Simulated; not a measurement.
Question: The astatine ion At2+, [Hg] 6p3. Calculated with a radial shooting solver on a logarithmic mesh with Libxc functionals: non-relativistic Kohn-Sham, PBE, spin-polarised, spherical densities, point nucleus. Every spin shell is full or empty, so the densities are truly spherical. Functionals are evaluated on that one density, not self-consistently. Rank these orbital-free kinetic functionals by their error against the exact value of the orbitals, and give that value: Thomas-Fermi, von Weizsacker, TF + vW, TF + vW/9, TF + vW/5, LC94, APBEK, revAPBEK, Perdew 92, Thakkar, Pearson, LKT, PG1, DePristo-Kress, Ernzerhof.

Answer: Exact: 21265.0 hartree. From best to worst, with 100 (|E| - |E exact|)/|E exact| (equal figures are ties): LC94 +0.04, APBEK +0.06, DePristo-Kress -0.19, revAPBEK +0.19, Ernzerhof -0.46, Perdew 92 -0.65, TF + vW/9 -0.66, Thakkar -0.78, Pearson -0.81, TF + vW/5 +2.42, Thomas-Fermi -4.51, PG1 +12.13, LKT +15.56, TF + vW +30.17, von Weizsacker -65.31.

Timing: the run behind this took 0.25 s of wall time on one thread (processor not recorded).
